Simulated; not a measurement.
Start from `FB(F)[CH2][SbH2]` and change one atom or group to get `C[Se]B(F)F`.

PBE0-D4/def2-TZVP geometries, multiplicity 1. Each molecule was computed in one conformer, which needn't be the lowest.

Elements past krypton have def2 core potentials. Scalar relativity is left out up to krypton. Spin–orbit coupling is left out; it splits and shifts lone-pair levels of the heavy atoms by tenths of an eV.

```tsv
property	`FB(F)[CH2][SbH2]`
size of the dipole moment (ωB97M-V/def2-TZVPP) / D	2.19
size of the dipole moment (PBE/def2-TZVPP) / D	2.16
LUMO energy (PBE/def2-TZVPP) / eV	-1.65
HOMO–LUMO gap (PBE0/def2-TZVPP) / eV	6.61
size of the dipole moment (B3LYP/def2-TZVPP) / D	2.31
LUMO energy (B3LYP/def2-TZVPP) / eV	-1.11
```

Q: What does the change do to each property? (Estimate.)

A: The calculation gave: 
```
                                          property  `C[Se]B(F)F`  shift
size of the dipole moment (ωB97M-V/def2-TZVPP) / D          1.96  -0.23
    size of the dipole moment (PBE/def2-TZVPP) / D          1.98  -0.18
                 LUMO energy (PBE/def2-TZVPP) / eV         -0.89   0.76
              HOMO–LUMO gap (PBE0/def2-TZVPP) / eV          7.29   0.68
  size of the dipole moment (B3LYP/def2-TZVPP) / D          2.03  -0.28
               LUMO energy (B3LYP/def2-TZVPP) / eV         -0.27   0.84
```

With PBE0 the HOMO rises by 0.21 eV and the LUMO rises by 0.88 eV, so the gap widens by about 0.67 eV. PBE moves the HOMO by 0.34 eV and ωB97M-V by 0.13 eV. The zero-point energy changes by -7.7 kJ/mol with -3 modes. Dipoles are sizes alone; their direction can turn.

B3LYP here is the variant with VWN-RPA as its local correlation; programs differ in this.

Positive LUMOs are unbound, so they and the gaps depend on the basis.

Wall-clock times of runs on species here (8 to 9 atoms): PBE0-D4/def2-TZVPP single point (2 runs), 2.3 s each; B97M-V/def2-TZVPP single point (2 runs), 7 to 7.5 s each; wB97M-V/def2-TZVPP single point (2 runs), 9 to 9.5 s each; PBE0-D4/def2-TZVP relaxation (2 runs), 24 to 42 s each; PBE0-D4/def2-TZVP vibrational analysis (2 runs), 1.8 to 2 min each. They ran on 4 threads of Arm Neoverse V1 (where recorded). Some hosts were shared, so the times are rough. The program was a development build.
